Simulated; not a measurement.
Reactions of C₆H₁₂O (`CCCC(=O)CC`).

Program: an electronic-structure code. Geometries: PBE0-D4/def2-TZVP. ΔE: electronic, gas phase. CCSD(T)/CBS adds triple-zeta CCSD(T) − MP2 to the extrapolated MP2 energy (def2 sets, frozen cores). This one scheme is used for every species, atoms too. For atomizations the MP2-based limit and the directly extrapolated one differ by several kJ/mol either way, and by 10 to 25 for some Ge, Se and Sn compounds, so smaller differences from it don't rank the levels. Open shells (•) are unrestricted, without spin–orbit coupling. Spin–orbit coupling would lower the free atoms: a little for C, O. For Se outer-core shells are correlated without core-valence functions, so the limit isn't a true one: a few kJ/mol of doubt a bond, and 10 to 20 or more in all where bonds break to atoms. Scalar relativity is left out up to krypton. One conformer a species, not always the lowest.

Q: Order these by ΔE at CCSD(T)/CBS, lowest first. (An estimate is asked.)
A. `CCCC(=O)CC` + `NCS` → `CCNCS` + `CCCC=O`
B. `CCCC(=O)CC` + CH₄ → `CCC(=O)CC` + `CC`
C. `CCCC(=O)CC` → 6 C• + 12 H• + O•
D. `CCCC(=O)CC` → `OC1CCCCC1`
E. `CCCC(=O)CC` + `NC[SeH]` → `CNC[SeH]` + `CCC(=O)CC`
F. `CCCC(=O)CC` + H₂ → `CCC(C)=O` + `CC`
G. `CCCC(=O)CC` + NH₃ → `CCN` + `CCC(C)=O`
H. `CCCC(=O)CC` → `CCCC(C)=O` + `[CH2]` (triplet)

A: F (-0.64 eV), D (-0.26 eV), B (+0.04 eV), E (+0.22 eV), G (+0.35 eV), A (+0.44 eV), H (+4.52 eV), C (+80.66 eV).

Largest T1 diagnostic: 0.013, for `CCC(C)=O`.

Wall times of runs on species here (2 to 19 atoms): PBE0-D4/def2-TZVP relaxation (16 runs), 0.15 to 41 s each on 2 to 4 threads, plus one NVIDIA H100 GPU for 4 of the runs; PBE0-D4/def2-TZVP vibrational analysis (10 runs), 0.15 s to 2.9 min each on 2 to 4 threads, plus one NVIDIA H100 GPU for one of the runs. They ran on various AMD EPYC, Arm Neoverse and Intel Xeon processors (where recorded). Some hosts and some GPUs were shared, so the times are rough. The program was a development build.
